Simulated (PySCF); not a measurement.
## AtF₃, singlet: structure and spectrum

All numbers come from PySCF, PBE0, basis At def2-TZVP with ECP60, F def2-TZVP (scalar-relativistic core potentials, no spin–orbit coupling, density fitting).

The structure is a minimum.

* Point group: D3h
* Bond lengths: At–F 2.028 Å (×3)
* Bond angles: F–At–F 120.0° (×3)
* Entropy at 298.15 K and 1 bar: 320.7 J/(mol K)
* Zero-point energy: 12.3 kJ/mol
* Heat capacity Cp at 298.15 K: 71.4 J/(mol K)
* Lowest empty level: -3.29 eV
* Principal quadrupole moments (Buckingham, traceless) about the centre of mass: -3.63, -3.63, 7.25 D Å
* Highest occupied level: -8.44 eV
* Atomisation energy without zero-point energy: 769 kJ/mol
* Rotational constants: 0.1439, 0.1439, 0.07193 cm⁻¹
* Rotational symmetry number: 6
* Principal polarisabilities: 25.3, 43.3, 43.3 bohr³
* Dipole moment: 0.00 D
* Enthalpy at 298.15 K above 0 K: 16.77 kJ/mol

Harmonic modes (masses in u: At 209.987, F 18.998):
| symmetry | ω (cm⁻¹) | IR (km/mol, summed over degenerate members) | μ (u) | type |
| --- | --- | --- | --- | --- |
| e' | 85 | 1.8 | 20.47 | bend |
| a2'' | 224 | 26.4 | 23.58 | bend |
| e' | 548 | 319 | 21.64 | stretch |
| a1' | 570 | 0.0 | 19.00 | stretch |

In D3h the vibrations span 2e' + a2'' + a1'. The a1' mode carries no infrared intensity, as symmetry demands.

Charges (e):
| atom | Mulliken | Löwdin | polar tensor | Mayer order to At1 |
| --- | --- | --- | --- | --- |
| At1 | 1.26 | 1.19 | 1.88 | – |
| F2,3,4 | -0.42 | -0.40 | -0.63 | 0.82 |

Mulliken populations on At1 (electrons outside its core potential): s 4.03, p 9.22, d 10.32, f 0.17.

Outer orbital energies (eV). occupied: -12.95, -12.12, -12.12, -12.05, -12.05, -12.00, -10.69, -8.44; empty: -3.29, -3.29, 3.64, 4.19.

Counting electrons, astatine keeps 4 of its valence electrons outside its bonds, so the VSEPR class is AX3E2 and the expected shape is T-shaped (C2v). The calculation gives D3h instead.

This need not be the most stable arrangement of these atoms. At this level a singlet minimum of C2v symmetry lies 7 kJ/mol below this structure. With an element this heavy the missing spin–orbit coupling can shift these numbers.

The final relaxation and frequency run took about 100 core-seconds on a shared host.
